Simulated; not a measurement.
The numbers below are computed, except where a source is named.
Question: Lr26.25+, 76.75 electrons, occupied as [Kr] 4d10 4f14 5s(up 1, down 0.75) 5p6 5d9 (fractional occupations, a model configuration). Level of theory: non-relativistic Kohn-Sham, PBE, spin-polarised, spherical densities, point nucleus; open shells are filled with parallel spins first (spin-orbit coupling, left out, can overturn this in heavy ions); relativity is left out, which matters for an element this heavy (a radial shooting solver on a logarithmic mesh with Libxc functionals). Some entries of the table are withheld. Estimate them.

orbital,occ.,eigenvalue (hartree),r(max) (bohr)
1s up,1,-4693.114,0.009745
1s down,1,-4693.111,0.009745
2s up,1,-853.7636,0.05256
2s down,1,-853.7461,0.05256
2p up,3,-829.9062,0.04062
2p down,3,-829.8919,0.04062
3s up,1,-241.9070,0.1410
3s down,1,-241.8977,0.1410
3p up,3,-229.9723,0.1318
3p down,3,-229.9633,0.1318
3d up,5,-207.6799,0.1022
3d down,5,-207.6676,0.1022
4s up,1,-82.52225,0.3023
4s down,1,-82.50940,0.3023
4p up,3,-76.78407,0.2980
4p down,3,-76.77016,0.2980
4d up,5,-66.04035,0.2839
4d down,5,-66.02392,0.2839
4f up,7,-51.04710,(1)
4f down,7,-51.03080,(2)
5s up,1,-35.91629,0.5901
5s down,0.75,-35.84692,0.5900
5p up,3,(3),0.5992
5p down,3,(4),0.5991
5d up,5,-28.82465,0.6172
5d down,4,-28.75706,0.6171

Answer: 
(1) 4f up r(max) (bohr): 0.2348
(2) 4f down r(max) (bohr): 0.2348
(3) 5p up eigenvalue (hartree): -33.40014
(4) 5p down eigenvalue (hartree): -33.33115

Timing: the run behind this needed 0.19 s of wall time on one thread (processor not recorded).
